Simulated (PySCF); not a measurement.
**Level dependence for SMILES C(CCCC)I, C₅H₁₁I**

Geometry:
| atom | x (Å) | y (Å) | z (Å) |
| --- | --- | --- | --- |
| C1 | 2.671 | 0.137 | -0.335 |
| C2 | 1.396 | -0.312 | 0.360 |
| C3 | 0.132 | 0.056 | -0.406 |
| C4 | -1.143 | -0.416 | 0.276 |
| C5 | -2.424 | -0.081 | -0.454 |
| I6 | -2.852 | 2.044 | -0.526 |
| H7 | 2.779 | -0.343 | -1.322 |
| H8 | 3.565 | -0.113 | 0.255 |
| H9 | 2.674 | 1.227 | -0.499 |
| H10 | 1.347 | 0.134 | 1.369 |
| H11 | 1.423 | -1.405 | 0.517 |
| H12 | 0.089 | 1.151 | -0.538 |
| H13 | 0.180 | -0.370 | -1.425 |
| H14 | -1.117 | -1.518 | 0.373 |
| H15 | -1.189 | -0.023 | 1.306 |
| H16 | -3.306 | -0.516 | 0.030 |
| H17 | -2.401 | -0.394 | -1.507 |

Two-component X2C with spin–orbit coupling, PySCF, PBE0-D3(BJ)/def2-SVP geometry. At PBE0/pcSseg-1 (x2c-TZVPall-2c with free s on I), spin–orbit X2C: σ(I, atom 6), ppm = 5243; σ(C5), ppm = 177.4; Vzz(I, atom 6), au = 11.519.

Task: How do these values move with PBE/pcJ-1 (dyall-v2z on I), spin–orbit X2C; B3LYP/pcJ-1 (dyall-v2z on I), spin–orbit X2C; BHandHLYP/pcJ-1 (dyall-v2z on I), spin–orbit X2C; KT2/pcJ-1 (dyall-v2z on I), spin–orbit X2C; PBE0/pcJ-1 (dyall-v2z on I), spin–orbit X2C?

Result: 
```csv
level,"σ(I, atom 6), ppm","σ(C5), ppm","Vzz(I, atom 6), au",basis functions
"PBE/pcJ-1 (dyall-v2z on I), spin–orbit X2C",5089,170.9,11.448,366
"B3LYP/pcJ-1 (dyall-v2z on I), spin–orbit X2C",5147,173.1,11.664,366
"BHandHLYP/pcJ-1 (dyall-v2z on I), spin–orbit X2C",5351,180.8,11.697,366
"KT2/pcJ-1 (dyall-v2z on I), spin–orbit X2C",5184,176.8,10.988,366
"PBE0/pcJ-1 (dyall-v2z on I), spin–orbit X2C",5271,176.9,11.530,366
```

σ(I, atom 6), ppm: from 5089 (PBE/pcJ-1 (dyall-v2z on I), spin–orbit X2C) to 5351 (BHandHLYP/pcJ-1 (dyall-v2z on I), spin–orbit X2C). σ(C5), ppm: from 170.9 (PBE/pcJ-1 (dyall-v2z on I), spin–orbit X2C) to 180.8 (BHandHLYP/pcJ-1 (dyall-v2z on I), spin–orbit X2C). Vzz(I, atom 6), au: from 10.988 (KT2/pcJ-1 (dyall-v2z on I), spin–orbit X2C) to 11.697 (BHandHLYP/pcJ-1 (dyall-v2z on I), spin–orbit X2C).

Timing: 6 timed runs behind this (inputs of 17 atoms) took 92 s to 4.5 min of wall time each (median 4 min), on one thread of various AMD EPYC and Arm Neoverse processors. Of these: KT2/pcJ-1 I:dyall-v2z NMR shielding, 92 s; PBE/pcJ-1 I:dyall-v2z NMR shielding, 2.7 min; B3LYP/pcJ-1 I:dyall-v2z NMR shielding, 4 min; PBE0/pcJ-1 I:dyall-v2z NMR shielding, 4 min; BHandHLYP/pcJ-1 I:dyall-v2z NMR shielding, 4.5 min. The times give a sense of scale, and aren't a controlled comparison. The hosts were shared, so the times are rough.
